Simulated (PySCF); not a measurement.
H$_{7}$Si$_{3}$, charge +1, singlet, at a GFN2-xTB geometry (a state made from the parent by changing its charge). Base run: M062X/def2-SVP (PySCF).

The PySCF input:
```python
from pyscf import gto, scf, dft

mol = gto.M(
    atom='''
Si    1.990211    0.488102   -0.275694
Si    0.029733   -0.831963   -0.187718
Si   -1.957022    0.312085    0.452843
H     3.427555    0.241644   -0.084158
H     2.003078    1.917550   -0.609494
H     0.090352   -1.378945   -1.557965
H     0.506348   -1.923927    0.684894
H    -3.047301   -0.656038    0.444103
H    -2.157227    1.388350   -0.516309
H    -1.703721    0.856233    1.786890
''',
    basis='def2-svp',
    charge=1,
    spin=0,
    verbose=4,
)

mf = dft.RKS(mol)
mf.xc = 'm062x'
mf.kernel()
```

Each row names what was changed in the base input (with any setting that the change needs).

```tsv
change	ΔE vs base (mEh)	fitting functions
base	0.000	-
auxbasis = def2-svp-ri	-224.1	284
auxbasis = def2-universal-jkfit	-0.068	510
auxbasis = cc-pvtz-ri	-13.155	576
auxbasis = cc-pvdz-jkfit	-0.043	497
exchange = seminumerical (SGX) (with mf = sgx.sgx_fit(mf, auxbasis='def2-universal-jfit'); with mf.with_df.dfj = True)	-0.877	230
auxbasis = even-tempered beta=2.0	-0.014	663
auxbasis = even-tempered beta=3.0	-1.173	463
auxbasis = default (with mf = mf.density_fit())	-0.068	510
auxbasis = def2-universal-jfit	2866.4	230
```

A fitting set is made for a task (jfit for Coulomb, jkfit for Coulomb and exchange, ri for correlation) and for a family of orbital bases.
